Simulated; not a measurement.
# Nudged elastic band run: AlBrFH2N

input.yaml

```yaml
crystal:
  periodic: [false, false, false]
  atoms:
    - { symbol: "N", position_ang: [-0.196754, 0.984937, -0.041578] }
    - { symbol: Al, position_ang: [0.243812, -0.702295, 0.115471] }
    - { symbol: F, position_ang: [1.394005, -1.154955, 1.221426] }
    - { symbol: Br, position_ang: [-0.719763, -2.272456, -1.154207] }
    - { symbol: H, position_ang: [0.207053, 1.737458, 0.504168] }
    - { symbol: H, position_ang: [-0.886352, 1.343211, -0.69138] }
basis:
  gaussian: { orbitals: def2-SVP }
hamiltonian:
  xc: pbe0
  dispersion: d4
neb:
  order_check: false
  images: 5
  f_tol: 0.05
  max_iterations: 60
  final_atoms:
    - { symbol: "N", position_ang: [-0.1950948, 0.98572553, -0.04184141] }
    - { symbol: Al, position_ang: [0.24336062, -0.70256848, 0.11444148] }
    - { symbol: F, position_ang: [1.39818391, -1.1534338, 1.21668616] }
    - { symbol: Br, position_ang: [-0.72379023, -2.27504374, -1.14970504] }
    - { symbol: H, position_ang: [-0.89578307, 1.34088772, -0.68159429] }
    - { symbol: H, position_ang: [0.21512457, 1.74033277, 0.4959131] }
  initial_path:
    images:
      - { positions_ang: [[-0.196754, 0.984937, -0.041578], [0.243812, -0.702295, 0.115471], [1.394005, -1.154955, 1.221426], [-0.719763, -2.272456, -1.154207], [0.207053, 1.737458, 0.504168], [-0.886352, 1.343211, -0.69138]] }
      - { positions_ang: [[-0.23640116, 1.07960588, -0.15138894], [0.23497182, -0.62332016, 0.07693783], [1.52084593, -1.0138071, 1.07930436], [-0.83692631, -2.28392962, -0.96526634], [-0.17600325, 1.29254328, 0.70343326], [-0.46448602, 1.48480772, -0.78912017]] }
      - { positions_ang: [[-0.27604833, 1.17427475, -0.26119987], [0.22613163, -0.54434531, 0.03840466], [1.64768685, -0.8726592, 0.93718271], [-0.95408962, -2.29540325, -0.77632568], [-0.55905949, 0.84762857, 0.90269853], [-0.04262005, 1.62640444, -0.88686035]] }
      - { positions_ang: [[-0.31569549, 1.26894363, -0.37101081], [0.21729145, -0.46537047, -0.0001285], [1.77452778, -0.7315113, 0.79506107], [-1.07125293, -2.30687687, -0.58738502], [-0.94211574, 0.40271385, 1.10196379], [0.37924593, 1.76800116, -0.98460052]] }
      - { positions_ang: [[-0.27549526, 1.1745376, -0.26128768], [0.22598117, -0.54443647, 0.03806149], [1.64907982, -0.87215213, 0.93560276], [-0.95543203, -2.29626583, -0.77482503], [-0.92667152, 0.71543848, 0.50744443], [0.32453881, 1.75877836, -0.49109598]] }
      - { positions_ang: [[-0.23529503, 1.08013156, -0.15156454], [0.2346709, -0.62350247, 0.07625148], [1.52363187, -1.01279297, 1.07614446], [-0.83961113, -2.28565478, -0.96226503], [-0.91122729, 1.0281631, -0.08707493], [0.26983169, 1.74955556, 0.00240856]] }
      - { positions_ang: [[-0.1950948, 0.98572553, -0.04184141], [0.24336062, -0.70256848, 0.11444148], [1.39818391, -1.1534338, 1.21668616], [-0.72379023, -2.27504374, -1.14970504], [-0.89578307, 1.34088772, -0.68159429], [0.21512457, 1.74033277, 0.4959131]] }
```

Run as:

```bash
$ dft run input.yaml --threads 2 --pin off --max-ram 3072MiB --backend cpu --events-out ev --progress --plain --runs-dir out
```

Output, in part (warnings, iteration lines, the closing report on the highest movable image, with atoms numbered from 0):

```
NEB end point (image 0): max|allowed force component| = 9.365e-3 eV/Å (the criterion of neb.relax_end_points is 1.000e-2)
NEB end point (image 6): max|allowed force component| = 8.081e-3 eV/Å (the criterion of neb.relax_end_points is 1.000e-2)
NEB iter   1: max|band force component| = 5.017e1 eV/Å  barrier→ = 6.9664 eV  barrier← = 6.9664 eV  Δτ_max = 0.2000 Å  (183 SCF iters)
NEB iter   2: max|band force component| = 1.180e1 eV/Å  barrier→ = 4.9320 eV  barrier← = 4.9319 eV  Δτ_max = 0.2000 Å  (158 SCF iters)
NEB iter   3: max|band force component| = 7.037e0 eV/Å  barrier→ = 3.7867 eV  barrier← = 3.7867 eV  Δτ_max = 0.2000 Å  (148 SCF iters)
NEB iter   4: max|band force component| = 3.415e0 eV/Å  barrier→ = 1.9226 eV  barrier← = 1.9226 eV  Δτ_max = 0.2000 Å  (144 SCF iters)
NEB iter   5: max|band force component| = 6.480e0 eV/Å  barrier→ = 1.2507 eV  barrier← = 1.2507 eV  Δτ_max = 0.1004 Å  (141 SCF iters)
NEB iter   6: max|band force component| = 1.425e0 eV/Å  barrier→ = 0.7316 eV  barrier← = 0.7316 eV  Δτ_max = 0.1978 Å  (140 SCF iters)
NEB iter   7: max|band force component| = 6.606e-1 eV/Å  barrier→ = 0.4676 eV  barrier← = 0.4676 eV  Δτ_max = 0.1436 Å  (139 SCF iters)
NEB iter   8: max|band force component| = 2.962e-1 eV/Å  barrier→ = 0.3735 eV  barrier← = 0.3735 eV  CI = image 3  Δτ_max = 0.1786 Å  (140 SCF iters)
NEB iter   9: max|band force component| = 4.321e-1 eV/Å  barrier→ = 0.3401 eV  barrier← = 0.3401 eV  CI = image 3  Δτ_max = 0.0913 Å  (140 SCF iters)
NEB iter  10: max|band force component| = 3.350e-1 eV/Å  barrier→ = 0.3376 eV  barrier← = 0.3376 eV  CI = image 3  Δτ_max = 0.0305 Å  (140 SCF iters)
NEB iter  11: max|band force component| = 2.345e-1 eV/Å  barrier→ = 0.3340 eV  barrier← = 0.3340 eV  CI = image 3  Δτ_max = 0.0231 Å  (132 SCF iters)
NEB iter  12: max|band force component| = 1.291e-1 eV/Å  barrier→ = 0.3323 eV  barrier← = 0.3322 eV  CI = image 3  Δτ_max = 0.0213 Å  (131 SCF iters)
NEB iter  13: max|band force component| = 6.547e-2 eV/Å  barrier→ = 0.3313 eV  barrier← = 0.3313 eV  CI = image 3  Δτ_max = 0.0244 Å  (130 SCF iters)
NEB iter  14: max|band force component| = 5.376e-2 eV/Å  barrier→ = 0.3306 eV  barrier← = 0.3306 eV  CI = image 3  Δτ_max = 0.0179 Å  (130 SCF iters)
NEB iter  15: max|band force component| = 3.583e-2 eV/Å  barrier→ = 0.3300 eV  barrier← = 0.3299 eV  CI = image 3  Δτ_max = 0.0201 Å  (126 SCF iters)
NEB iter  16: max|band force component| = 3.533e-2 eV/Å  barrier→ = 0.3293 eV  barrier← = 0.3292 eV  CI = image 3  Δτ_max = 0.0000 Å  (159 SCF iters)
Total energy: -80858.04320650 eV, -2971.4782802886 hartree
Atom 0 at    -0.283598     0.993458    -0.021856 Å, force     0.005920     0.021672     0.005992 eV/Å
Atom 1 at     0.279248    -0.674322     0.048576 Å, force    -0.005318    -0.024125    -0.013596 eV/Å
Atom 2 at     1.731029    -1.099582     0.731684 Å, force     0.014861    -0.002143     0.010421 eV/Å
Atom 3 at    -0.872519    -2.409653    -0.777943 Å, force    -0.004509    -0.000425     0.003139 eV/Å
Atom 4 at    -0.788331     1.469786     0.716025 Å, force    -0.010227    -0.005360     0.003576 eV/Å
Atom 5 at    -0.023827     1.656213    -0.742585 Å, force    -0.000728     0.010381    -0.009530 eV/Å
Dipole moment:    -0.188094     0.540881    -0.021511 e Å
```

The forces met the threshold. The band force fell under the threshold earlier too, but the program's further tests of the path sent the band on. A vibrational analysis at the climbing image gives one clearly imaginary mode, 364i cm⁻¹: a first-order saddle point.

Final band:

```json
{"image": "0", "path coordinate (Å)": "0.00", "energy (kJ/mol)": "0.0"}
{"image": "1", "path coordinate (Å)": "0.55", "energy (kJ/mol)": "7.9"}
{"image": "2", "path coordinate (Å)": "1.10", "energy (kJ/mol)": "23.8"}
{"image": "3", "path coordinate (Å)": "1.65", "energy (kJ/mol)": "31.8"}
{"image": "4", "path coordinate (Å)": "2.19", "energy (kJ/mol)": "23.8"}
{"image": "5", "path coordinate (Å)": "2.73", "energy (kJ/mol)": "8.1"}
{"image": "6", "path coordinate (Å)": "3.27", "energy (kJ/mol)": "0.0"}
```

The run took 99 s on 2 threads of AMD EPYC 9R14 (Zen 4) (shared host), peak memory 0.21 GiB.
